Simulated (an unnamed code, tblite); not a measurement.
Removing and adding an electron: (NaMe)2 ring (C2H6Na2). Charge 0, multiplicity 1. Geometry: r2SCAN-D4/def2-SVP. The unnamed code, gas phase; energy differences of separate SCF runs; the oxidised species was run as a doublet alone; the reduced species was run as a doublet alone.

Cartesian coordinates in Å:
```
Na 0.9928 -0.8911 0.1188
C -1.3176 -1.3537 0.8565
Na -0.9918 0.9046 -0.0960
C 1.3150 1.3517 -0.8637
H -1.7735 -2.0766 0.1442
H -0.8905 -2.0098 1.6500
H -2.2040 -0.9270 1.3810
H 1.0874 2.4321 -0.7101
H 2.3713 1.3002 -0.5116
H 1.4110 1.2697 -1.9691
```

The xTB rows come from tblite. HOMO above LUMO, or a gap near zero within one spin, warns that the state may not be the lowest or that an electron is smeared out.

```json
{"level": "GFN1-xTB", "−HOMO (eV)": "8.50", "vertical IE (eV)": "11.26", "−LUMO (eV)": "5.25", "vertical EA (eV)": "3.15", "HOMO–LUMO gap (eV)": "3.25", "IE − EA (eV)": "8.12", "remarks": "–"}
{"level": "GFN2-xTB", "−HOMO (eV)": "7.40", "vertical IE (eV)": "10.53", "−LUMO (eV)": "5.96", "vertical EA (eV)": "3.16", "HOMO–LUMO gap (eV)": "1.44", "IE − EA (eV)": "7.37", "remarks": "–"}
{"level": "PBE-D4/def2-TZVP", "−HOMO (eV)": "3.69", "vertical IE (eV)": "6.52", "−LUMO (eV)": "1.16", "vertical EA (eV)": "–", "HOMO–LUMO gap (eV)": "2.53", "IE − EA (eV)": "–", "remarks": "–"}
{"level": "PBE-D4/def2-TZVPD", "−HOMO (eV)": "3.72", "vertical IE (eV)": "–", "−LUMO (eV)": "1.18", "vertical EA (eV)": "0.19", "HOMO–LUMO gap (eV)": "2.54", "IE − EA (eV)": "–", "remarks": "HOMO above zero (-1 doublet), gap within one spin near zero (-1 doublet)"}
{"level": "r2SCAN-D4/def2-TZVP", "−HOMO (eV)": "3.82", "vertical IE (eV)": "6.49", "−LUMO (eV)": "0.62", "vertical EA (eV)": "–", "HOMO–LUMO gap (eV)": "3.20", "IE − EA (eV)": "–", "remarks": "–"}
{"level": "r2SCAN-D4/def2-TZVPD", "−HOMO (eV)": "3.84", "vertical IE (eV)": "–", "−LUMO (eV)": "0.64", "vertical EA (eV)": "0.06", "HOMO–LUMO gap (eV)": "3.20", "IE − EA (eV)": "–", "remarks": "HOMO above zero (-1 doublet), gap within one spin near zero (-1 doublet)"}
{"level": "PBE0-D4/def2-TZVP", "−HOMO (eV)": "4.80", "vertical IE (eV)": "6.68", "−LUMO (eV)": "0.64", "vertical EA (eV)": "–", "HOMO–LUMO gap (eV)": "4.16", "IE − EA (eV)": "–", "remarks": "–"}
{"level": "PBE0-D4/def2-TZVPD", "−HOMO (eV)": "4.82", "vertical IE (eV)": "–", "−LUMO (eV)": "0.66", "vertical EA (eV)": "0.10", "HOMO–LUMO gap (eV)": "4.15", "IE − EA (eV)": "–", "remarks": "HOMO above zero (-1 doublet)"}
```

   A HOMO above zero means that the electron is unbound at that level or that self-interaction error raises the level; the energy of removing that electron tells which. Raw xTB energy differences between charge states are shifted by several eV; the methods need an empirical correction for them.

Wall times with 10 atoms in the input: PBE-D4/def2-TZVP single point in the unnamed code (2 runs), 3 to 4.1 s each on 4 threads; PBE0-D4/def2-TZVP single point in the unnamed code (2 runs), 2.7 to 4.8 s each on 4 threads; PBE-D4/def2-TZVPD single point in the unnamed code (2 runs), 3.5 to 7 s each on 4 threads; r2SCAN-D4/def2-TZVP single point in the unnamed code (2 runs), 3.7 to 7 s each on 4 threads; r2SCAN-D4/def2-TZVPD single point in the unnamed code (2 runs), 6 to 8 s each on 4 threads; PBE0-D4/def2-TZVPD single point in the unnamed code (2 runs), 4.4 to 10 s each on 4 threads. They ran on Intel Xeon at 2.5 GHz. The times give a sense of scale, and aren't a controlled comparison. The hosts were shared with other jobs. The unnamed code was a development build.
